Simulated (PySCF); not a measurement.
## How methods differ on the ionisation energy of Fm⁵⁵⁺

Fm⁵⁵⁺ [Kr] 4d9 [4d3/2^4 4d5/2^5, M_J = 5/2] → Fm⁵⁶⁺ [Kr] 4d8 [4d3/2^4 4d5/2^4, M_J = 4], as a difference of total energies. Computed with PySCF 2.14 in an uncontracted even-tempered set (16 s from 8.9 bohr⁻², ratio 2.8; 14 p from 12 bohr⁻², ratio 2.8; 9 d from 12 bohr⁻², ratio 2.8; 3 f from 49 bohr⁻², ratio 3), with the two-component X2C-1e Hamiltonian. Correlated levels: [Ar] 3d10 frozen; the 88 highest virtual spinors dropped. "Screened" scales the spin-orbit matrix elements by Boettger's factors to mimic the two-electron term; Breit and QED terms are absent.

| method | ionisation energy (eV) |
| --- | --- |
| GHF (spin-free) | 3515.8 |
| GMP2 (spin-free) | 3516.3 |
| GHF (screened spin-orbit) | 3480.1 |
| GMP2 (screened spin-orbit) | 3480.6 |

Breit and QED terms and the two-electron picture change are absent.

The spin-free rows relax to the high-spin LS determinant and lack the spin-orbit shift.

The labels give the starting determinants; with spin-orbit coupling the two ends relaxed to ⟨J²⟩ = 8.75, ⟨L²⟩ = 6.35, ⟨S²⟩ = 1.10 and ⟨J²⟩ = 20.00, ⟨L²⟩ = 13.67, ⟨S²⟩ = 2.02.

For comparison: 3480 ± 5 eV (theoretical estimate listed by NIST; NIST Atomic Spectra Database, ionization energies).
